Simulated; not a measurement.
Charge is removed step by step from the 6p down level of Th, starting from [Hg] 6p(up 3, down 3) 6d2 7s2. Calculated with a radial shooting solver on a logarithmic mesh with Libxc functionals: scalar-relativistic Kohn-Sham, PBEsol, spin-polarised, spherical densities, finite nucleus; open shells are filled with parallel spins first (spin-orbit coupling, left out, can overturn this in heavy ions); Fermi nuclear charge, rms radius 5.7848 fm.

| removed (e) | E - E(0) (eV) | eigenvalue (eV) | E minus straight line (eV) |
|---|---|---|---|
| 0 | 0.000 | -22.942 | 0.000 |
| 0.25 | 5.973 | -24.903 | -0.776 |
| 0.5 | 12.448 | -26.965 | -1.050 |
| 0.75 | 19.450 | -29.109 | -0.797 |
| 1 | 26.995 | -31.321 | 0.000 |

Removing the whole electron costs 26.995 eV by Delta-SCF, against 22.942 eV from minus the eigenvalue at the starting occupation. Slater's transition state (half an electron removed) gives 26.965 eV. Integrating minus the eigenvalue over the occupation (Janak's theorem) gives 27.020 eV. In this scalar-relativistic scheme the density is built from large components alone, so the theorem holds only approximately. The mean slope of the eigenvalue, de/dn, is 8.38 eV per electron.

Timing: 5 timed runs behind this took 0.33 to 0.42 s of wall time each (median 0.4 s), on one thread (processor not recorded).
